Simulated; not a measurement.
A nudged elastic band was laid between two geometries of Cl2F2H2HfO (8 atoms, charge 0, multiplicity 1).

All numbers below come from RKS PBE0-D4/def2-SVP.

| Quantity | Value |
| --- | --- |
| movable images | 7 |
| climbing image | yes |
| spring | 5.0 eV/Å² |
| optimiser | quadratic models (default) |
| start path | through a guess of the saddle point |
| force threshold | 0.03 eV/Å |
| iteration limit | 60 |
| end points | relaxed |

Image 0:

```xyz
8
Properties=species:S:1:pos:R:3
Hf 0.068 0.184 0.010
O -0.102 0.106 2.006
H -0.519 -0.473 2.649
Cl 2.146 -0.373 -0.939
Cl -1.182 1.814 -1.134
F -0.944 -1.387 -0.311
F 1.112 1.880 1.205
H 0.737 1.378 1.964
```

Image 8:

```xyz
8
Properties=species:S:1:pos:R:3
Hf 0.048 0.618 -0.115
O 0.499 -0.071 2.078
H -0.017 -0.779 2.484
Cl 2.038 -0.437 -0.809
Cl -0.796 1.541 -2.106
F -1.382 -0.595 0.288
F 0.281 2.240 0.885
H 0.645 0.613 2.744
```

Q: Which bonds break or form, and what moves?

A: Bonds broken: F7–H8. Bonds formed: O2–H8.

Q: What energy profile does the band end with?

A: The run converged. The highest image is number 1 of 0 to 8, 0.3 kcal/mol above the first end and 18.1 kcal/mol above the last; the last end lies 17.8 kcal/mol below the first. A vibrational analysis at the climbing image gives one clearly imaginary mode, 284i cm⁻¹: a first-order saddle point. The orbitals stay closed-shell, which can raise the energy where a bond breaks towards radicals; this wasn't checked here.

| image | path coordinate (Å) | energy (kcal/mol) | F7–H8 (Å) | O2–H8 (Å) |
| --- | --- | --- | --- | --- |
| 0 | 0.00 | 0.0 | 0.98 | 1.52 |
| 1 | 0.28 | 0.3 | 1.07 | 1.31 |
| 2 | 0.75 | -8.3 | 1.54 | 1.01 |
| 3 | 1.22 | -14.4 | 1.99 | 0.97 |
| 4 | 1.70 | -15.7 | 2.41 | 0.97 |
| 5 | 2.17 | -15.9 | 2.41 | 0.97 |
| 6 | 2.64 | -16.5 | 2.41 | 0.97 |
| 7 | 3.11 | -17.4 | 2.44 | 0.97 |
| 8 | 3.59 | -17.8 | 2.50 | 0.97 |

Q: What is the geometry of the highest image?

A: 
```xyz
8
Properties=species:S:1:pos:R:3:forces:R:3
Hf 0.111 0.248 -0.012 0.00 0.00 0.00
O -0.078 0.128 2.028 -0.01 0.00 0.00
H -0.489 -0.426 2.696 0.00 0.00 0.00
Cl 2.136 -0.357 -1.030 0.00 0.00 0.00
Cl -1.158 1.813 -1.215 0.00 0.00 0.00
F -0.920 -1.330 -0.231 0.00 0.00 0.00
F 1.076 1.829 1.225 0.00 0.00 0.00
H 0.639 1.225 1.988 0.00 0.00 0.00
```

Q: What are the harmonic wavenumbers there?

A: 284i, 61, 91, 119, 123, 145, 176, 283, 372, 384, 392, 619, 661, 692, 1049, 1202, 2025, 3961 cm⁻¹.

Time of the run: 4.9 min on 4 threads of Arm Neoverse V2 (shared host), peak memory 0.32 GiB.
